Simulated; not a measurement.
Total energies of BMe2(OEt) (C4H11BO) from the program at PBE0-D4/def2-TZVP, gas phase (1 Eh = 27.2114 eV = 2625.5 kJ/mol). The reference geometry is relaxed at r2SCAN-D4/def2-SVP.

```
                state   geometry  energy (Eh)
     charge 0 singlet  reference   -258.97349
     charge 1 doublet  reference   -258.60590
free B atom (doublet)          –    -24.61828
free C atom (triplet)          –    -37.80537
free H atom (doublet)          –     -0.50104
free O atom (triplet)          –    -75.01860
```

Work out the vertical ionisation energy to the doublet.

E(charge 1 doublet) − E(charge 0 singlet) = -258.60590 − (-258.97349) = 0.36759 Eh = 10.00 eV. For comparison, −ε of the highest occupied level is 8.01 eV at this level, 1.99 eV less.

What is the binding energy per atom against free atoms?

Atoms: 1 × (-24.61828) + 4 × (-37.80537) + 11 × (-0.50104) + 1 × (-75.01860) = -256.36980 Eh. Binding: -256.36980 − (-258.97349) = 2.60369 Eh = 70.85 eV, or 4.17 eV for each of 17 atoms (no zero-point energy, no counterpoise term).

Timing: of two timed runs behind this (PBE0-D4/def2-TZVP single point; inputs of 17 atoms), the shorter took 3.3 s of wall time and the longer 9.5 s, on 4 threads of Arm Neoverse V2. The hosts were shared, and the program was a development build.
